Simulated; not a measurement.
Values are calculated unless marked as measured or tabulated.
The silicon ion Si12+, 2 electrons, occupied as 1s1 2s1 (not the ground configuration). Level of theory: scalar-relativistic Kohn-Sham, RPBE, spin-unpolarised, spherical densities, finite nucleus; Fermi nuclear charge, rms radius 3.1224 fm (a radial shooting solver on a logarithmic mesh with Libxc functionals).

Normalised radial functions P(r) = r R(r), r in bohr:

r            1s       2s
0.01031  0.9416   0.3170
0.01134  1.0210   0.3435
0.01249  1.1054   0.3716
0.01374  1.1949   0.4013
0.01513  1.2893   0.4325
0.01665  1.3884   0.4652
0.01833  1.4920   0.4990
0.02018  1.5995   0.5339
0.02221  1.7103   0.5695
0.02445  1.8235   0.6053
0.02691  1.9381   0.6409
0.02963  2.0528   0.6757
0.03261  2.1659   0.7088
0.0359   2.2757   0.7395
0.03951  2.3800   0.7665
0.04349  2.4765   0.7887
0.04788  2.5625   0.8046
0.0527   2.6353   0.8127
0.05801  2.6918   0.8113
0.06386  2.7291   0.7985
0.07029  2.7444   0.7724
0.07676  2.7369   0.7352
0.08449  2.7031   0.6784
0.093    2.6410   0.6030
0.1024   2.5500   0.5078
0.1127   2.4302   0.3919
0.124    2.2831   0.2551
0.1365   2.1115   0.0982
0.1503   1.9194  -0.0771
0.1654   1.7120  -0.2677
0.1821   1.4954  -0.4693
0.2005   1.2764  -0.6761
0.2207   1.0621  -0.8809
0.2429   0.8596  -1.0759
0.2674   0.6751  -1.2525
0.2943   0.5131  -1.4015
0.324    0.3759  -1.5136
0.3566   0.2645  -1.5810
0.3925   0.1780  -1.5984
0.4321   0.1140  -1.5637
0.4756   0.0692  -1.4793
0.5236   0.0395  -1.3516
0.5763   0.0212  -1.1909
0.6344   0.0105  -1.0098
0.6983   0.0049  -0.8221
0.7686   0.0020  -0.6402
0.8461   0.0008  -0.4747
0.9314   0.0003  -0.3335
1.025    0.0001  -0.2209
1.128    0.0000  -0.1373
1.242    0.0000  -0.0795
1.367    0.0000  -0.0427
1.505    0.0000  -0.0211

1s: eigenvalue -2486.7 eV, 0 radial nodes, <r> = 0.108 bohr, 90 % of the charge inside 0.191 bohr. 2s: eigenvalue -571.60 eV, 1 radial node at r = 0.144 bohr, <r> = 0.447 bohr, 90 % of the charge inside 0.681 bohr.

Timing: the run behind this took 0.03 s on one thread (processor not recorded).
